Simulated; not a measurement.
Species: O III. Configuration: [He] 2s2 2p2 (the NIST ground configuration). Method: scalar-relativistic Kohn-Sham, PBE, spin-polarised, spherical densities, point nucleus; open shells are filled with parallel spins first; computed with a radial shooting solver on a logarithmic mesh with Libxc functionals.

Normalised radial functions P(r) = r R(r), r in bohr:

```
   r/bohr * 2s down, o 2p down (the largest magnitude, 1.02, reaches the edge; | marks zero, & curves that meet)
  0.01923                             o    *
  0.02134                             o    *
  0.02349                             o     *
  0.02607                             o     *
  0.02892                             o      *
  0.03184                             o      *
  0.03533                             |o      *
   0.0392                             |o      *
  0.04349                             |o       *
  0.04788                             |o       *
  0.05312                             |o        *
  0.05895                             |o        *
  0.06489                             | o        *
    0.072                             | o        *
  0.07989                             | o         *
  0.08864                             |  o        *
  0.09758                             |  o        *
   0.1083                             |   o       *
   0.1201                             |   o       *
   0.1322                             |    o     *
   0.1467                             |     o    *
   0.1628                             |      o  *
   0.1807                             |       o*
   0.1989                             |      * o
   0.2207                             |    *    o
   0.2448                             |  *        o
   0.2695                             *            o
   0.2991                           * |              o
   0.3318                       *     |               o
   0.3682                    *        |                 o
   0.4053                 *           |                  o
   0.4497              *              |                    o
    0.499           *                 |                     o
   0.5493        *                    |                      o
   0.6095      *                      |                       o
   0.6763    *                        |                        o
   0.7504  *                          |                        o
    0.826  *                          |                        o
   0.9166  *                          |                       o
    1.017   *                         |                      o
    1.119     *                       |                     o
    1.242       *                     |                   o
    1.378          *                  |                 o
    1.529             *               |               o
    1.684                *            |            o
    1.868                   *         |          o
    2.073                     *       |        o
    2.282                       *     |      o
    2.532                         *   |    o
    2.809                          *  |  o
    3.117                           * | o
    3.431                            *|o
    3.807                             *o
```

2s down: eigenvalue -55.419 eV, 1 radial node at r = 0.274 bohr, <r> = 1.04 bohr, 90 % of the charge inside 1.64 bohr. 2p down (empty): eigenvalue -40.308 eV, 0 radial nodes, <r> = 1.03 bohr, 90 % of the charge inside 1.72 bohr.

Timing: the calculation behind this took 0.07 s (wall time) on one thread (processor not recorded).
